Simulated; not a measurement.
C4H10N, charge +2, doublet (typed; the unrestricted solution is spin-contaminated), geometry from GFN2-xTB of the parent state (a state made from the parent by changing its charge; the spin is typed, not shown lowest); MP2/STO-3G run with an electronic-structure code.

Here is a job for the program.
Input:
```yaml
crystal:
  periodic: [false, false, false]
  atoms:
    - {symbol: C, position_ang: [0.19015195, 1.21024700, -0.90299999]}
    - {symbol: C, position_ang: [0.03242255, 0.04208387, 0.08152079]}
    - {symbol: C, position_ang: [0.52550450, -1.26421204, -0.61543363]}
    - {symbol: C, position_ang: [-1.44634897, -0.16396132, 0.45490665]}
    - {symbol: N, position_ang: [0.77388566, 0.15688990, 1.26245358]}
    - {symbol: H, position_ang: [-0.40178292, 1.04011783, -1.79922751]}
    - {symbol: H, position_ang: [-0.14568609, 2.13415615, -0.43541975]}
    - {symbol: H, position_ang: [1.23304723, 1.32920529, -1.19355765]}
    - {symbol: H, position_ang: [0.43150083, -2.09978383, 0.07115875]}
    - {symbol: H, position_ang: [-0.08013764, -1.44392391, -1.49952948]}
    - {symbol: H, position_ang: [1.56825145, -1.15958780, -0.90388770]}
    - {symbol: H, position_ang: [-1.52798287, -0.95846955, 1.19019740]}
    - {symbol: H, position_ang: [-1.84204757, 0.74969235, 0.89091934]}
    - {symbol: H, position_ang: [-2.02909234, -0.42089903, -0.42560978]}
    - {symbol: H, position_ang: [1.56635023, 0.78631822, 1.15981821]}
basis:
  gaussian:
    orbitals: STO-3G
total_charge: 2
magnetization: {spin_polarized: true, initial_magnetization: 1}
correlation: {method: mp2}
```

**Question.** Predict the main parts of the log of this run.

**Answer.** 
```
Functional definition: HF
492 factors; integrals over basis functions are off by at most 4.1e-5 eV
mean field evaluation 1: about -5664.0204 eV, gradient 1.6e1 eV
mean field evaluation 2: about -5664.3148 eV, gradient 1.6e1 eV
mean field evaluation 4: about -5666.1773 eV, gradient 3.7e0 eV
mean field evaluation 8: about -5666.2757 eV, gradient 5.8e-1 eV
mean field evaluation 16: about -5668.3464 eV, gradient 5.1e-2 eV
mean field evaluation 32: about -5668.3464 eV, gradient 1.4e-6 eV
mean field evaluation 64: about -5665.9888 eV, gradient 3.9e-1 eV
mean field evaluation 96: about -5666.4468 eV, gradient 1.5e0 eV
mean field -5668.34644580 eV, -208.3078897400 hartree, gradient 2.8e-6 eV, S^2 1.616584; 6 other end points of the search recorded, 0 dependent functions left out
5 core orbitals not correlated
reference -5668.34644580 eV, -208.3078897400 hartree; 15, 14 occupied and 15, 16 virtual orbitals, 492 factors
second order -6.31254703 eV of doubles, -0.00000000 eV of singles
Total energy: -5674.65899283 eV, -208.5398715645 hartree
```
